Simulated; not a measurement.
In2(mu-F)2(Me)4 (C4H12F2In2), SMILES [CH3][In]([CH3])[F].[CH3][In]([CH3])[F] (of the two monomers; the molecule is their bridged dimer), neutral, multiplicity 1.

Geometry: PBE0-D3(BJ)/def2-SVP. The isomer is the one that the SMILES or the coordinates give; other isomers of the formula were not compared. The def2 effective core potentials stand for the cores of In; spin–orbit coupling is left out.

Two levels are set side by side: PBE/def2-SVPD and PBE0/def2-SVPD. Energy differences of separate SCF runs at the same geometry; the states with an electron removed or added have multiplicity 2 and 2. Differences are taken from unrounded values.

| quantity | PBE0 |
|---|---|
| vertical ionisation energy (eV) | 9.01 |
| vertical singlet–triplet gap (eV) | 5.43 |

Question: What does PBE give, and how far is it from PBE0? (Estimate from the structure and the level; the computed values follow.)

Answer: 
| quantity | PBE | PBE minus PBE0 |
|---|---|---|
| vertical ionisation energy (eV) | 8.52 | -0.49 |
| vertical singlet–triplet gap (eV) | 5.01 | -0.42 |
